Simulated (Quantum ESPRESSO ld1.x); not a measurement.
Task: The mean radii <r> (bohr) of the occupied orbitals of an atom or ion are listed with their occupations. All-electron calculation, Dirac Kohn-Sham, BLYP, spin-unpolarised, spherical densities, point nucleus. Program: ld1.x of Quantum ESPRESSO 7.5.

| orbital | occ. | <r> |
|---|---|---|
| 1s1/2 | 2 | 0.01552 |
| 2s1/2 | 2 | 0.06401 |
| 2p1/2 | 2 | 0.05236 |
| 2p3/2 | 4 | 0.06125 |
| 3s1/2 | 2 | 0.1568 |
| 3p1/2 | 1.33333 | 0.1466 |
| 3p3/2 | 2.66667 | 0.1601 |

Name the element and its charge. Open shells, if any, are shared by 2j + 1.

Result: Z = 84, polonium, charge +68: Po68+ in [Ne] 3s2 3p4. The 1s radius gives Z: for a bare nucleus <r> = (2 gamma + 1)/(2Z) with gamma = sqrt(1 - (Z/c)^2), 0.01536 bohr for Z = 84, and screening makes it slightly larger (0.01552 here). The occupations add up to 16, and the charge is Z minus that.

The calculation behind this took 1.3 s on one thread (processor not recorded).
